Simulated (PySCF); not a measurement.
HLiO, triplet, at a GFN2-xTB geometry (such geometries of metal compounds can be far from the true shape) (a higher spin typed on purpose: for a closed-shell molecule this is an excited state).

The PySCF input:
```python
from pyscf import gto, scf, dft

mol = gto.M(
    atom='''
Li   -1.03425496   -0.89063491   -0.88776834
O     0.27603776    0.23786229    0.23944203
H     0.89446277    0.76900642    0.74776881
''',
    basis='6-31g',
    spin=2,
    verbose=4,
    symmetry=True,
)

mf = dft.UKS(mol)
mf.xc = 'pbe0'
mf.kernel()
mf.analyze()
```

**Question.** What does this run give for the <S^2>, number of basis functions, HOMO energy, nuclear repulsion energy?

**Answer.** 
```
Item                            Value
-------------------------  ----------
<S^2>                           2.001
number of basis functions          20
HOMO energy                  -2.94 eV
nuclear repulsion energy   11.0840 Eh
```

These values belong to the state on which the SCF converged, which isn't shown to be the lowest.
